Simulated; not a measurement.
Results of a calculation; reference values are marked as such.
The neon ion Ne2+, configuration [He] 2s2 2p4.

Code: a radial shooting solver on a logarithmic mesh with Libxc functionals. Model: non-relativistic Kohn-Sham, exchange-only r2SCAN, spin-unpolarised, spherical densities, point nucleus; meta-GGA in the generalised Kohn-Sham scheme.

Energy parts (hartree):
total: -126.19083
kinetic: 126.19082
electron-nucleus: -292.62425
Hartree: 51.09342
exchange: -10.85082

Orbitals (lengths in bohr, moments of r in powers of bohr):
orbital  occ.  eigenvalue (hartree)     <r>
1s          2             -32.61249  0.1579
2s          2              -2.91958  0.8288
2p          4              -2.00098  0.8128

The highest occupied level is 2p at -54.449 eV. Virial ratio -V/T = 2.00000. For comparison, the ionisation energy in NIST's Atomic Spectra Database is 63.423 eV (measured). In exact Kohn-Sham theory the highest level is minus the ionisation energy, but local and semilocal functionals leave it too shallow, through self-interaction and a potential that decays too fast; potentials with the right tail come closer.

Beside tabulated values, note that spin-unpolarised runs miss the spin-polarisation part of the exchange energy of open shells.

Cost: the run behind this took 0.03 s on one thread (processor not recorded).
